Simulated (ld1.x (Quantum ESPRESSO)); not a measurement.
Results of a calculation; reference values are marked as such.
**Pseudopotentials across the periodic table**

Generated with ld1.x 7.5 (TM, RRKJ, ultrasoft, PAW), atompaw 4.2 or ONCVPSP 4.0.1. The cutoff is in Ry: for ld1.x and atompaw files where the sum of valence levels is converged to 10 mRy in a Bessel basis, for ONCV files where the hardest occupied wave has 1 mHa per electron of residual kinetic energy. The error is the largest all-electron minus pseudo excitation energy over each file’s own test configurations (ionisations up to +4, promotions, holes and added fractions of an electron), all of which were solved. The labels leave out finer settings (local radius, basis sizes, second energies), which also bear on the numbers. Spin-polarised tests are not counted. The rows are a selection from randomly drawn settings: files with unsolved tests, undetermined cutoffs or missed reference levels are left out.

A true bound ghost makes a file unfit for plane-wave use even where its test errors are small: the radial tests pick states by their node count and pass the ghost by.

```csv
element,potential,cutoff (Ry),largest error (meV),bound ghosts
C,"ultrasoft, Wu–Cohen, non-relativistic, rc 1.00/2.05/1.60 (spd), local smoothed, core correction yes, reference 2s2 2p2",30,+209,none
Ne,"PAW, PBE, scalar-relativistic, rc 0.80/1.45 (sp), local smoothed, core correction yes, reference 2s2 2p6",40,-215,none
P,"TM, LDA (PZ), scalar-relativistic, rc 1.55/1.40/1.55 (spd), local s, core correction yes, reference 3s1.75 3p3.25",40,+19,none
Ar,"RRKJ, LDA (PZ), non-relativistic, rc 1.05/1.10 (sp), local p, core correction no, reference 3s2 3p4.5",80,+187,none
At,"TM, revPBE, scalar-relativistic, rc 1.65/2.20 (sp), local s, core correction yes, reference 6s2 6p3.5",35,-57,d
Am,"TM, LDA (PZ), scalar-relativistic, rc 2.70/3.20/2.05 (spd), local smoothed, core correction no, reference 6d1 7s0 7p0",10,+501,"s, p"
```

(1) Fill in the row for Ti: TM, BLYP, scalar-relativistic, rc 1.50/1.40/1.20 (spd), local p, core correction yes, reference 3s2 3p6 3d2 4s0 4p0.

(2) Fill in the row for Tc: TM, PBEsol, non-relativistic, rc 2.80/2.65/1.80/2.40 (spdf), local s, core correction no, reference 4d5 5s1.75 5p0.25.

Results:

(1) cutoff 110 Ry, largest error +426 meV, bound ghosts: none.

(2) cutoff 45 Ry, largest error -418 meV, bound ghosts: none.

Run times: 8 timed runs behind this needed 0.86 to 5.2 s of wall time each (median 1.6 s), on one thread (processor not recorded).
